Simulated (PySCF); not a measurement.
Structure problem from calculated spectra and properties.

Formula: C3H8Ge.

- XPS: C1s 290.1, C1s 290.2, C1s 290.3 eV [ΔSCF SCAN, pcX-2 on the ionised atom, pcseg-1 elsewhere, spin-free X2C]
- 1H NMR: chemical shifts (computed TMS as zero) by class: 6.45 (1 H), 6.17 (1 H), 6.06 (1 H), 4.27 (2 H), 0.39 (3 H) ppm [GIAO B3LYP/pcSseg-1 (pcSseg-2 on Ge)]
- 13C NMR: chemical shifts (computed TMS as zero) by class: 146.8 (1 C), 141.4 (1 C), -3.8 (1 C) ppm [GIAO B3LYP/pcSseg-1 (pcSseg-2 on Ge)]
- Valence photoelectron: vertical ionisation energy: 9.73 eV [ΔSCF B3LYP/def2-SVPD]
- Rotational structure: rotational constants A, B, C: 10.207, 2.752, 2.435 GHz [PBE0-D3(BJ)/def2-SVP]
- Dipole: 0.63 D [B3LYP/def2-SVPD]
- Triplet: lowest triplet excitation (Tamm–Dancoff): 4.32 eV [TDA B3LYP/def2-SVPD]

Electronic properties: PySCF, gas phase, density fitting. Levels stand in brackets. Geometry: PBE0-D3(BJ)/def2-SVP, one conformer, isolated molecule. Relativistic effects, spin–orbit coupling among them, are left out (core-ionisation runs apart) although an element past zinc is present. Each NMR value is the plain mean over a class of atoms that symmetry, rotation or inversion makes alike.

**Question.** Propose a structure and show how it fits.

**Answer.** 3 carbons fall into 3 classes; from least to most shielded: carbon bonded to C, Ge and H (146.8 ppm), carbon bonded to C and 2 H (141.4 ppm), carbon bonded to Ge and 3 H (-3.8 ppm). Hydrogen classes from least to most shielded: 1 H on a carbon bonded to C, Ge and H (6.45 ppm), 1 H on a carbon bonded to C and 2 H (6.17 ppm), 1 H on a carbon bonded to C and 2 H (6.06 ppm), 2 H on a germanium bonded to 2 C and 2 H (4.27 ppm), 3 H on a carbon bonded to Ge and 3 H (0.39 ppm). The core levels belong to: C1s 290.1 eV, carbon bonded to C, Ge and H; C1s 290.2 eV, carbon bonded to Ge and 3 H; C1s 290.3 eV, carbon bonded to C and 2 H. No core level of Ge was computed. The optimised geometry has point group C1 and is an asymmetric top. Structure: GeH2Me(vinyl) (`[H][Ge]([H])([CH3])[CH]=C`). Computed isomers that give other values at the same levels: `C=[C](C)[GeH3]` (rotational constant A: 8.468 GHz; this holds for the one conformer computed); `C1[CH2][GeH2][CH2]1` (core binding energies: C1s 289.9 (×2), C1s 290.6 eV); `C=C[CH2][GeH3]` (core binding energies: C1s 289.9, C1s 290.5, C1s 290.6 eV). The assignments are read from this structure; whether some other isomer fits the data as well wasn't checked. NMR values of atoms bound to Ge lack the spin–orbit term that these neighbours bring.

Time and hardware: 7 timed runs behind this (inputs of 12 atoms) took 13 to 79 s of wall time each (median 19 s), on one thread of Arm Neoverse V2 or Intel Xeon Platinum 8488C (where recorded). Of these: B3LYP/pcSseg-1 Ge:pcSseg-2 NMR shielding, 14 s; PBE0-D3(BJ)/def2-SVP geometry optimisation (2 runs), 13 to 35 s each; TDDFT B3LYP/def2-SVPD, 79 s. Each time covers all that its run computed. Some hosts were shared with other jobs, which can slow a run.
